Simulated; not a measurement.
The numbers below are computed, except where a source is named.
All-electron atom: Og in [Rn] 5f14 6d10 7s1 7p6 7d1 (a chosen configuration; the ground configuration is not known). Level of theory: Dirac Kohn-Sham, PW91, spin-unpolarised, spherical densities, finite nucleus; open shells fill j = l - 1/2 first; Fermi nuclear charge, rms radius 6.14 fm (estimated from 0.836 A^(1/3) + 0.57 fm) (a radial shooting solver on a logarithmic mesh with Libxc functionals).

Unscreened Slater integrals over Kohn-Sham orbitals (cm^-1). Large and small components are both included. Empty in this configuration: 7d5/2.

integral,value
"F0(7d3/2,7d3/2)",29682
"F2(7d3/2,7d3/2)",13932
"F0(7d3/2,7p3/2)",39542
"F2(7d3/2,7p3/2)",13918
"G1(7d3/2,7p3/2)",12867
"G3(7d3/2,7p3/2)",7874.9
"F0(7d3/2,7p1/2)",40728
"G1(7d3/2,7p1/2)",5073.1
"F0(7d3/2,7s1/2)",41037
"G2(7d3/2,7s1/2)",2239.0
"F0(7d3/2,7d5/2)",27199
"F2(7d3/2,7d5/2)",12557
"G2(7d3/2,7d5/2)",12464
"G4(7d3/2,7d5/2)",7794.4
"F0(7p3/2,7p3/2)",72042
"F2(7p3/2,7p3/2)",39347
"F0(7p3/2,7p1/2)",81213
"G2(7p3/2,7p1/2)",34373
"F0(7p3/2,7s1/2)",84033
"G1(7p3/2,7s1/2)",34265
"F0(7p3/2,7d5/2)",34343
"F2(7p3/2,7d5/2)",10320
"G1(7p3/2,7d5/2)",8225.6
"G3(7p3/2,7d5/2)",5067.1
"F0(7p1/2,7p1/2)",97565
"F0(7p1/2,7s1/2)",103470
"G1(7p1/2,7s1/2)",70642
"F0(7p1/2,7d5/2)",35074
"G3(7p1/2,7d5/2)",1888.2
"F0(7s1/2,7s1/2)",110940
"F0(7s1/2,7d5/2)",35266
"G2(7s1/2,7d5/2)",1135.5
"F0(7d5/2,7d5/2)",25225
"F2(7d5/2,7d5/2)",11735
"F4(7d5/2,7d5/2)",7324.0

Time and hardware: the calculation behind this took 0.2 s of wall time on one thread (processor not recorded).
